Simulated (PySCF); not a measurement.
Cl2Hg (SMILES [Cl][Hg][Cl]), singlet, geometry from GFN2-xTB (such geometries of metal compounds can be far from the true shape) (core potentials on Hg).

Input for PySCF:
```python
from pyscf import gto, scf, dft

mol = gto.M(
    atom='''
Hg    0.00000000    0.00000000    0.00000000
Cl    0.00000000    0.00000000    2.30126892
Cl   -0.00000000   -0.00000000   -2.30126892
''',
    basis='def2-svpd',
    ecp={'Hg': 'def2-svpd'},
    verbose=4,
)

mf = dft.RKS(mol)
mf.xc = 'wb97x_v'
mf = mf.density_fit(auxbasis='def2-universal-jkfit')
mf.kernel()
```

Q: What does this run give for the dipole moment, Mulliken (on the basis functions themselves) charges in atom order, nuclear repulsion energy, HOMO-LUMO gap?

A: 
The dipole moment comes out as 0.00 D, the Mulliken (on the basis functions themselves) charges in atom order is Hg1 0.99, Cl2 -0.50, Cl3 -0.50 and the nuclear repulsion energy is 189.5939 Eh. The HOMO-LUMO gap is 10.71 eV.
